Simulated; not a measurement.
Results of a calculation; reference values are marked as such.
Exchange energies: the exact (Fock) value of the Kohn-Sham orbitals and density-functional approximations, as 100 (|E| - |E exact|)/|E exact|, negative where the magnitude is too small. Species: Cs4+ [Kr] 4d10 5s2 5p3; No [Rn] 5f14 7s2; Ar3+ [Ne] 3s2 3p3; Li2+ 1s1; Pd [Kr] 4d10. Level of theory: non-relativistic Kohn-Sham, exchange-only PBE, spin-polarised, spherical densities, point nucleus (a radial shooting solver on a logarithmic mesh with Libxc functionals). Every spin shell is full or empty, so the densities are truly spherical. Functionals are evaluated on that one density, not self-consistently.

| functional | Cs4+ | No | Ar3+ | Li2+ | Pd |
|---|---|---|---|---|---|
| exact (hartree) | -182.870 | -511.644 | -29.0067 | -0.930964 | -138.876 |
| LDA | -4.70 | -3.36 | -7.79 | -14.16 | -4.95 |
| B88 | +0.02 | +0.10 | -0.02 | -0.73 | +0.10 |
| PBE | -0.43 | -0.29 | -0.56 | -1.94 | -0.35 |
| PBEsol | -2.21 | -1.58 | -3.44 | -6.21 | -2.26 |
| revPBE | -0.30 | -0.22 | -0.15 | -0.47 | -0.21 |
| RPBE | -0.25 | -0.19 | -0.01 | -0.24 | -0.15 |
| PW91 | -0.01 | +0.08 | -0.14 | -1.64 | +0.07 |
| AM05 | -4.39 | -3.20 | -6.83 | -10.94 | -4.59 |
| SOGGA | -2.22 | -1.59 | -3.48 | -6.44 | -2.27 |
| APBE | +0.28 | +0.24 | +0.56 | -0.39 | +0.41 |
| revTPSS | -0.94 | -0.84 | -0.51 | +0.07 | -0.83 |
| Tao-Mo | -0.83 | -0.79 | -0.20 | +0.11 | -0.72 |
| TASK | -2.19 | -1.63 | -2.98 | +0.08 | -2.27 |
| MVS | +0.06 | +0.05 | -0.24 | +0.09 | +0.11 |

Time and hardware: 5 timed runs behind this took 0.09 to 0.51 s of wall time each (median 0.3 s), on one thread (processor not recorded).
